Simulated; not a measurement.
The copper ion Cu+, 28 electrons, occupied as [Ne] 3s2 3p5 3d10 4p1 (not the ground configuration). All-electron calculation, non-relativistic Kohn-Sham, exchange-only r2SCAN, spin-polarised, spherical densities, point nucleus; open shells are filled with parallel spins first; meta-GGA in the generalised Kohn-Sham scheme. Program: a radial shooting solver on a logarithmic mesh with Libxc functionals.

Local quantities along the radius. ELF = 1/(1 + alpha^2) is the electron localisation function; alpha = (tau - tau_W)/tau_unif compares the Pauli kinetic energy density with that of the uniform gas (summed over spins); -r V(r) is the screened charge that the Kohn-Sham potential of spin up presents (atomic units); s = |grad rho|/(2 (3 pi^2)^(1/3) rho^(4/3)) is the reduced gradient.

r (bohr)	ELF	alpha	-r V(r)	s
0.004555	1.000	0.01861	28.55	0.4006
0.006027	1.000	0.02089	28.39	0.4119
0.007975	0.999	0.02434	28.18	0.4273
0.01055	0.999	0.02982	27.90	0.4482
0.01385	0.999	0.03871	27.55	0.4761
0.01832	0.997	0.05518	27.09	0.5157
0.02425	0.992	0.08801	26.49	0.5704
0.03182	0.976	0.1582	25.78	0.6412
0.04211	0.899	0.3353	24.89	0.7263
0.05572	0.625	0.7743	23.68	0.7757
0.07313	0.320	1.457	22.29	0.6614
0.09676	0.322	1.450	20.79	0.3866
0.128	0.604	0.8095	19.11	0.2918
0.1694	0.795	0.5079	17.11	0.4017
0.2223	0.758	0.5648	15.04	0.5886
0.2942	0.380	1.278	12.54	0.7100
0.3893	0.226	1.852	10.20	0.3769
0.5109	0.555	0.8950	8.360	0.2332
0.676	0.742	0.5889	6.235	0.4001
0.8945	0.686	0.6766	4.518	0.6319
1.174	0.452	1.102	3.180	0.9207
1.553	0.178	2.149	2.374	1.253
2.055	0.079	3.417	1.967	1.437
2.72	0.124	2.661	1.812	1.373
3.57	0.257	1.699	1.710	1.632
4.723	0.218	1.894	1.462	2.801
6.249	0.058	4.037	1.155	6.115
8.203	0.004	15.51	1.101	16.61

On this mesh the ELF has minima near r = 0.084, 0.39, 2.1 bohr, which separate the shells, and maxima near 0.19 (0.81), 0.68 (0.74), 4.1 (0.27).

Self-consistent cycle (total energy in hartree, residual of the potential): 1: -1633.161957, 4e+00; 2: -1635.402711, 2e+00; 3: -1635.957348, 8e-01; 4: -1635.898475, 6e-01; 5: -1635.984481, 3e-01; 6: -1636.000511, 5e-02; 7: -1636.001055, 9e-03; 8: -1636.001083, 3e-03; 9: -1636.001085, 6e-05; 10: -1636.001085, 1e-04; 11: -1636.001085, 9e-06; 12: -1636.001085, 2e-06.

Cost: the run behind this took 0.18 s (wall time) on one thread (processor not recorded).
